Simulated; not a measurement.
Program: an electronic-structure code.

Input:

```yaml
crystal:
  periodic: [false, false, false]
  atoms:
    - { symbol: Ge, position_ang: [0.114893, -0.047057, 0.027865] }
    - { symbol: Cl, position_ang: [0.11287, -0.260286, 2.187482] }
    - { symbol: H, position_ang: [1.468877, 0.014945, -0.628246] }
    - { symbol: F, position_ang: [-0.847885, 1.350103, -0.568119] }
    - { symbol: F, position_ang: [-0.806389, -1.403534, -0.454975] }
basis:
  gaussian: { orbitals: def2-SVP }
hamiltonian:
  xc: pbe
  dispersion: d4
md:
  timestep: 0.5
  n_steps: 25
  ensemble: nvt_langevin
  initial_velocities: maxwell_boltzmann
  seed: 252378
  masses: [{ species: H, mass: 2.014 }]
```

Run as:

```bash
$ dft run input.yaml --threads 1 --pin off --max-ram 2048MiB --backend cpu --events-out ev --progress --plain --runs-dir out
```

Does this input run?

The program refused the input.

```
Error: invalid value for `md.temperature`: is required — the nvt_* ensembles, npt_langevin and the maxwell_boltzmann velocity draw need a target temperature in K
```

Time and hardware: the PBE-D4/def2-SVP dynamics run behind this (5 atoms in its input) lasted 0.03 s of wall time on one thread of Intel Xeon Platinum 8488C (Sapphire Rapids). The host was shared, so the time is rough. The program was a development build.
